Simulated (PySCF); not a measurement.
H3Si, charge +1, singlet, geometry from GFN2-xTB (a state made from the parent by changing its charge); CCSD/pcseg-1 (PySCF).

Here is a job for PySCF.
```python
from pyscf import gto, scf, cc

mol = gto.Mole()
mol.atom = '''
    Si    0.00000000   -0.00000000   -0.00000000
    H    -0.00225122    1.46487536   -0.01035909
    H     1.26905148   -0.73079251   -0.03772063
    H    -1.26680026   -0.73408285    0.04807972
'''
mol.basis = 'pcseg-1'
mol.charge = 1
mol.verbose = 4
mol.cart = True
mol.build()

mf = scf.RHF(mol)
mf.kernel()

mycc = cc.CCSD(mf)
mycc.kernel()
print('E(CCSD) = %.10f' % mycc.e_tot)
```

What the program printed (banner, timings and long lists left out):

```
PySCF version 2.14.0

[INPUT] verbose = 4
[INPUT] num. atoms = 4
[INPUT] num. electrons = 16
[INPUT] charge = 1
[INPUT] spin (= nelec alpha-beta = 2S) = 0
[INPUT] symmetry False subgroup None
[INPUT] Mole.unit = angstrom
[INPUT] Cartesian GTO integrals (6d 10f)
[INPUT] Symbol           X                Y                Z      unit          X                Y                Z       unit  Magmom
[INPUT]  1 Si     0.000000000000   0.000000000000   0.000000000000 AA    0.000000000000   0.000000000000   0.000000000000 Bohr   0.0
[INPUT]  2 H     -0.002251220000   1.464875360000  -0.010359090000 AA   -0.004254189246   2.768213237024  -0.019575843000 Bohr   0.0
[INPUT]  3 H      1.269051480000  -0.730792510000  -0.037720630000 AA    2.398159735174  -1.380997697783  -0.071281659946 Bohr   0.0
[INPUT]  4 H     -1.266800260000  -0.734082850000   0.048079720000 AA   -2.393905545928  -1.387215539240   0.090857502946 Bohr   0.0

nuclear repulsion = 15.7975206473707
number of shells = 9
number of NR pGTOs = 66
number of NR cGTOs = 34
basis = pcseg-1
ecp = {}

******** <class 'pyscf.scf.hf.RHF'> ********
method = RHF
initial guess = minao
damping factor = 0
level_shift factor = 0
DIIS = <class 'pyscf.scf.diis.CDIIS'>
diis_start_cycle = 1
diis_space = 8
diis_damp = 0
SCF conv_tol = 1e-09
SCF conv_tol_grad = None
SCF max_cycles = 50
direct_scf = True
direct_scf_tol = 1e-13
Set gradient conv threshold to 3.16228e-05
Initial guess from minao.
init E= -290.270926751873
  HOMO = -0.417245449282475  LUMO = -0.0832067199161282  gap/eV = 9.08966
cycle= 1 E= -290.284998838889  delta_E= -0.0141  |g|= 0.289  |ddm|= 1.65
  HOMO = -0.812535700074309  LUMO = -0.293703181870849  gap/eV = 14.11815
cycle= 2 E= -290.32816740125  delta_E= -0.0432  |g|= 0.0505  |ddm|= 0.511
  HOMO = -0.776139416085443  LUMO = -0.245533217973  gap/eV = 14.43853
cycle= 3 E= -290.329323977433  delta_E= -0.00116  |g|= 0.00963  |ddm|= 0.095
  HOMO = -0.775459604860935  LUMO = -0.245208205804895  gap/eV = 14.42888
cycle= 4 E= -290.329379023273  delta_E= -5.5e-05  |g|= 0.00128  |ddm|= 0.0177
  HOMO = -0.775849307495867  LUMO = -0.245666585762082  gap/eV = 14.42701
cycle= 5 E= -290.32938000025  delta_E= -9.77e-07  |g|= 0.000136  |ddm|= 0.00288
  HOMO = -0.775888867197879  LUMO = -0.245691282261857  gap/eV = 14.42741
cycle= 6 E= -290.329380010946  delta_E= -1.07e-08  |g|= 1.57e-05  |ddm|= 0.000392
  HOMO = -0.77588950402426  LUMO = -0.245693203122388  gap/eV = 14.42738
cycle= 7 E= -290.329380011132  delta_E= -1.86e-10  |g|= 2.36e-06  |ddm|= 4.68e-05
  HOMO = -0.775889295286004  LUMO = -0.245693136118174  gap/eV = 14.42737
Extra cycle  E= -290.329380011136  delta_E= -4.09e-12  |g|= 7.75e-07  |ddm|= 5.59e-06
converged SCF energy = -290.329380011136

******** <class 'pyscf.cc.ccsd.CCSD'> ********
CC2 = 0
CCSD nocc = 8, nmo = 34
max_cycle = 50
direct = 0
conv_tol = 1e-07
conv_tol_normt = 1e-05
diis_space = 6
diis_start_cycle = 0
diis_start_energy_diff = 1e+09
Init t2, MP2 energy = -290.419620884244  E_corr(MP2) -0.0902408731076692
Init E_corr(CCSD) = -0.0902408731080107
cycle = 1  E_corr(CCSD) = -0.106033686218706  dE = -0.0157928131  norm(t1,t2) = 0.0339086
cycle = 2  E_corr(CCSD) = -0.110193701024383  dE = -0.00416001481  norm(t1,t2) = 0.0121206
cycle = 3  E_corr(CCSD) = -0.112201265381491  dE = -0.00200756436  norm(t1,t2) = 0.0050459
cycle = 4  E_corr(CCSD) = -0.112152786937507  dE = 4.8478444e-05  norm(t1,t2) = 0.000877484
cycle = 5  E_corr(CCSD) = -0.112133100629227  dE = 1.96863083e-05  norm(t1,t2) = 0.000187561
cycle = 6  E_corr(CCSD) = -0.112138892464083  dE = -5.79183486e-06  norm(t1,t2) = 5.65079e-05
cycle = 7  E_corr(CCSD) = -0.112138558547847  dE = 3.33916236e-07  norm(t1,t2) = 1.0766e-05
cycle = 8  E_corr(CCSD) = -0.112138499097342  dE = 5.94505052e-08  norm(t1,t2) = 2.44858e-06
CCSD converged
E(CCSD) = -290.4415185102333  E_corr = -0.1121384990973421
E(CCSD) = -290.4415185102
```
